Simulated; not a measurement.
Input file:

```yaml
crystal:
  periodic: [false, false, false]
  atoms:
    - { symbol: C, position_ang: [0.6309, -2.6164, -0.5668] }
    - { symbol: C, position_ang: [0.8889, -1.2468, 0.0891] }
    - { symbol: O, position_ang: [-0.1799, -0.326, -0.2503] }
    - { symbol: Si, position_ang: [0.0093, 1.2267, 0.3775] }
    - { symbol: C, position_ang: [-1.1363, 2.3919, -0.5707] }
    - { symbol: O, position_ang: [-0.4769, 1.1448, 1.9847] }
    - { symbol: H, position_ang: [-0.3567, -2.9562, -0.2337] }
    - { symbol: H, position_ang: [0.5505, -2.4321, -1.6712] }
    - { symbol: H, position_ang: [1.3613, -3.2935, -0.3139] }
    - { symbol: H, position_ang: [-0.57866, -0.84708, -0.99162] }
    - { symbol: H, position_ang: [0.9389, -1.3909, 1.1968] }
    - { symbol: H, position_ang: [1.3602, 1.6772, 0.3156] }
    - { symbol: H, position_ang: [-2.2377, 2.1221, -0.5274] }
    - { symbol: H, position_ang: [-0.8713, 2.4603, -1.5888] }
    - { symbol: H, position_ang: [-1.0666, 3.3936, -0.134] }
    - { symbol: H, position_ang: [-1.2986, 0.6944, 2.1884] }
basis:
  gaussian: { orbitals: "6-31G" }
hamiltonian:
  xc: pbe
  dispersion: d4
relax:
  f_tol: 0.02
  max_steps: 50
```

Run as:

```bash
$ dft run input.yaml --threads 1 --pin off --max-ram 2048MiB --backend cpu --events-out ev --progress --plain --runs-dir out
```

Hardware: 1 thread of Intel(R) Xeon(R) 6975P-C (Granite Rapids) (shared host).

Question: Roughly how long does this run take, and how much memory?

Answer: 110 s, with a peak of 0.16 GiB, for 36 ionic steps.
